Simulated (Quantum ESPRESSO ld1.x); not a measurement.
Values are calculated unless marked as measured or tabulated.
Species: Pa40+. Configuration: [Kr] 4d10 4f5 (the NIST ground configuration).

Code: ld1.x of Quantum ESPRESSO 7.5. Model: scalar-relativistic Kohn-Sham, LDA (Slater exchange, VWN5 correlation), spin-polarised, spherical densities, point nucleus; open shells are filled with parallel spins first.

Energy parts (eV):
| part | energy |
|---|---|
| total | -714534.1 |
| kinetic | 841475.0 |
| electron-nucleus | -1724238.2 |
| Hartree | 178666.9 |
| exchange-correlation | -10437.7 |

Orbitals (lengths in bohr, moments of r in powers of bohr):
1s down: occ. 1; eigenvalue (eV) -114578; <1/r> 120.6; <r> 0.01387; <r^2> 0.0002697
1s up: occ. 1; eigenvalue (eV) -114578; <1/r> 120.6; <r> 0.01387; <r^2> 0.0002697
2s up: occ. 1; eigenvalue (eV) -22637.8; <1/r> 28.39; <r> 0.05824; <r^2> 0.004037
2s down: occ. 1; eigenvalue (eV) -22637.4; <1/r> 28.39; <r> 0.05824; <r^2> 0.004036
2p up: occ. 3; eigenvalue (eV) -19139.5; <1/r> 23.81; <r> 0.05413; <r^2> 0.003592
2p down: occ. 3; eigenvalue (eV) -19139.1; <1/r> 23.81; <r> 0.05413; <r^2> 0.003591
3s up: occ. 1; eigenvalue (eV) -6874.70; <1/r> 10.51; <r> 0.1498; <r^2> 0.02568
3s down: occ. 1; eigenvalue (eV) -6866.71; <1/r> 10.52; <r> 0.1497; <r^2> 0.02564
3p up: occ. 3; eigenvalue (eV) -5898.91; <1/r> 9.223; <r> 0.1536; <r^2> 0.02735
3p down: occ. 3; eigenvalue (eV) -5890.57; <1/r> 9.232; <r> 0.1534; <r^2> 0.02730
3d up: occ. 5; eigenvalue (eV) -5046.39; <1/r> 8.566; <r> 0.1394; <r^2> 0.02268
3d down: occ. 5; eigenvalue (eV) -5039.79; <1/r> 8.575; <r> 0.1393; <r^2> 0.02263
4s up: occ. 1; eigenvalue (eV) -2796.21; <1/r> 4.806; <r> 0.3127; <r^2> 0.1101
4s down: occ. 1; eigenvalue (eV) -2785.34; <1/r> 4.798; <r> 0.3130; <r^2> 0.1103
4p up: occ. 3; eigenvalue (eV) -2457.66; <1/r> 4.298; <r> 0.3312; <r^2> 0.1242
4p down: occ. 3; eigenvalue (eV) -2447.53; <1/r> 4.289; <r> 0.3316; <r^2> 0.1245
4d up: occ. 5; eigenvalue (eV) -2125.77; <1/r> 3.963; <r> 0.3345; <r^2> 0.1280
4d down: occ. 5; eigenvalue (eV) -2115.73; <1/r> 3.953; <r> 0.3351; <r^2> 0.1285
4f up: occ. 5; eigenvalue (eV) -1797.80; <1/r> 3.694; <r> 0.3136; <r^2> 0.1121
4f down: occ. 0; eigenvalue (eV) -1786.10; <1/r> 3.687; <r> 0.3144; <r^2> 0.1127
5s up: occ. 0; eigenvalue (eV) -1483.55; <1/r> 2.593; <r> 0.5639; <r^2> 0.3546
5s down: occ. 0; eigenvalue (eV) -1478.57; <1/r> 2.586; <r> 0.5651; <r^2> 0.3561
5p up: occ. 0; eigenvalue (eV) -1342.75; <1/r> 2.373; <r> 0.5988; <r^2> 0.4014
5p down: occ. 0; eigenvalue (eV) -1338.29; <1/r> 2.366; <r> 0.6002; <r^2> 0.4032

The highest occupied level is 4f up at -1797.8 eV. The density falls to 0.001 e/bohr^3 at r = 0.98 bohr. Spin moment in Bohr magnetons: 5. Summed over all electrons, <r^2> = 3.282 bohr^2, which gives a Langevin (diamagnetic) susceptibility term of -2.6 x 10^-6 cm^3/mol.

Cost: the calculation behind this needed 0.91 s of wall time on one thread (processor not recorded).
